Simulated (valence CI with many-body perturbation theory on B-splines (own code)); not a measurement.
## Cn C: key properties

Computed by relativistic CI+MBPT: three valence electrons over a frozen Dirac-Fock core [Ne], radial functions for each j: 11 s, 11 p, 10 d, 8 f, 5 g, 2 h, with the one-electron correlation potential Σ1 (screened to all orders), the two-electron term Σ2, the three-electron term Σ3, Breit, model QED; selected single and double excitations, second order for the rest, scaled by the run's own slope (own B-spline code, finite nucleus).

No measured spectrum was set against this ion. As an estimate, large intervals hold to a few tenths of a per cent, small ones and those within an open d or f shell to about a per cent. The start configuration was taken from a lighter ion of the sequence.

Levels are named by their leading jj configuration (3d3/2^4 stands for four electrons in 3d with j = 3/2), which in mixed levels can hold well under half, so a name can repeat and another be missing.

Rates and lifetimes use the calculated energies. Strong lines usually hold to 10 to 20 %, long lifetimes can be off by a factor of two.

Task: What is the ground level?

Result: (3s^2 3p1/2) J=1/2, composition 100 % 3s2 3p 2P°, g = 0.612.

Task: How well does LS coupling describe the low levels?

Result: Among the lowest 20 levels the leading LS term, summed over configurations, holds 60 % on average. For single configurations the figures are 56 % in LS and 93 % in jj coupling. Terms mix most in the J = 5/2 level at 37289 × 10³ cm⁻¹, where the leading one holds 38 %.

Task: Where does the other parity begin?

Result: At (3s 3p1/2^2) J=1/2, 2642.2 × 10³ cm⁻¹.

Task: Name the longest-lived excited levels whose lifetime is computed, and their main decay.

Result: (3s 3p1/2 3p3/2) J=5/2 at 26850 × 10³ cm⁻¹ lives 16.3 ps, mostly by E1 to (3s^2 3p3/2) J=3/2; (3s 3p1/2^2) J=1/2 at 2642.2 × 10³ cm⁻¹ lives 9.69 ps, mostly by E1 to (3s^2 3p1/2) J=1/2; (3s 3p1/2 3d3/2) J=5/2 at 29720 × 10³ cm⁻¹ lives 9.09 ps, mostly by E2 to (3s^2 3p1/2) J=1/2.

Task: Among levels below 93873 × 10³ cm⁻¹, which E1 lines absorb most strongly from the ground level?

Result: to (3s^2 3d3/2) J=3/2 at 0.3606 nm, f = 1.12; to (3s 3p1/2 3p3/2) J=1/2 at 0.3667 nm, f = 0.400; to (3s 3p1/2 4p1/2) J=3/2 at 0.1304 nm, f = 0.188.

Timing: the calculation behind this took 93 s of wall time on one thread of Intel Xeon Platinum 8259CL (Skylake/Cascade Lake). The host was shared, so the time is rough.
